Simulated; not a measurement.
Results of a calculation; reference values are marked as such.
Species: the nitrogen ion N+. Configuration: [He] 2s2 2p2. Code: a radial shooting solver on a logarithmic mesh with Libxc functionals. Model: Dirac Kohn-Sham, BLYP, spin-unpolarised, spherical densities, point nucleus; open shells fill j = l - 1/2 first.

Normalised radial functions P(r) = r R(r) (large component), r in bohr:

r	1s1/2	2p1/2
0.007978	0.2664	0.0007
0.008852	0.2937	0.0009
0.009822	0.3237	0.0011
0.0109	0.3564	0.0014
0.012	0.3892	0.0016
0.01331	0.4279	0.0020
0.01477	0.4699	0.0025
0.01639	0.5154	0.0030
0.01819	0.5647	0.0037
0.02018	0.6178	0.0045
0.02239	0.6748	0.0055
0.02484	0.7359	0.0066
0.02757	0.8011	0.0081
0.03035	0.8647	0.0097
0.03367	0.9373	0.0118
0.03736	1.0135	0.0143
0.04146	1.0928	0.0174
0.046	1.1746	0.0211
0.05104	1.2583	0.0255
0.05664	1.3428	0.0308
0.06284	1.4271	0.0371
0.06973	1.5096	0.0446
0.07676	1.5829	0.0528
0.08517	1.6574	0.0632
0.0945	1.7247	0.0754
0.1049	1.7826	0.0897
0.1164	1.8286	0.1065
0.1291	1.8605	0.1258
0.1433	1.8757	0.1482
0.159	1.8722	0.1737
0.1764	1.8482	0.2028
0.1942	1.8067	0.2328
0.2154	1.7404	0.2690
0.239	1.6521	0.3090
0.2652	1.5432	0.3527
0.2943	1.4161	0.3998
0.3266	1.2743	0.4499
0.3624	1.1222	0.5023
0.4021	0.9651	0.5560
0.4461	0.8086	0.6098
0.4911	0.6695	0.6584
0.5449	0.5295	0.7083
0.6046	0.4046	0.7537
0.6709	0.2978	0.7924
0.7444	0.2102	0.8222
0.826	0.1416	0.8409
0.9166	0.0907	0.8466
1.017	0.0549	0.8382
1.128	0.0312	0.8153
1.242	0.0174	0.7814
1.378	0.0086	0.7320
1.529	0.0039	0.6712
1.697	0.0016	0.6015
1.883	0.0006	0.5260
2.089	0.0002	0.4479
2.318	0.0001	0.3707
2.572	0.0000	0.2974
2.854	0.0000	0.2305
3.142	0.0000	0.1760
3.486	0.0000	0.1260
3.869	0.0000	0.0858
4.293	0.0000	0.0554
4.763	0.0000	0.0337

1s1/2: eigenvalue -402.33 eV, 0 radial nodes, <r> = 0.230 bohr, 90 % of the charge inside 0.412 bohr. 2p1/2: eigenvalue -20.694 eV, 0 radial nodes, <r> = 1.28 bohr, 90 % of the charge inside 2.16 bohr.

Cost: the calculation behind this took 0.03 s of wall time on one thread (processor not recorded).
